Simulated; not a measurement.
Series: Si29H36 with surface Si-H replaced by Si-Br. Gas-phase values, no solvent. Each species was relaxed from one start; no search for lower structures was made at this level. All members: neutral, multiplicity 1. Level: PBE-D3(BJ)/def2-SVP.  The electron affinity is E(N electrons) − E(N + 1 electrons) at the parent's geometry. The basis has no diffuse functions, which puts the anion too high.

| species | k (number of Br groups) | vertical electron affinity (Delta-SCF) (eV) |
|---|---|---|
| Si29H35(Br)1 nanodot, groups spread as far apart as possible | 1 | 1.28 |
| Si29H34(Br)2 nanodot, groups spread as far apart as possible | 2 | 1.41 |
| Si29H32(Br)4 nanodot, groups spread as far apart as possible | 4 | 1.54 |
| Si29H30(Br)6 nanodot, groups spread as far apart as possible | 6 | 1.81 |
| Si29H27(Br)9 nanodot, groups spread as far apart as possible | 9 | 2.06 |
| Si29H24(Br)12 nanodot, groups spread as far apart as possible | 12 | withheld |

Q: Fit vertical electron affinity (Delta-SCF) = a + b·x to the 5 complete rows by least squares, with x = k, the number of Br groups. Give a, b and the rms residual, and predict the withheld value.

A: Means of the 5 rows: x̄ = 4.4, ȳ = 1.62 eV. Σ(x − x̄)² = 41.2 and Σ(x − x̄)(y − ȳ) = 4.02, so b = 0.098 and a = ȳ − b·x̄ = 1.189 eV. The rms residual is 0.027 eV. At x = 12 the line gives 2.37 eV, outside the range of the fitted rows. The run for Si29H24(Br)12 nanodot, groups spread as far apart as possible gave 2.34 eV, so the line is off by 0.03 eV, within twice the rms residual.

Codes: unnamed code.
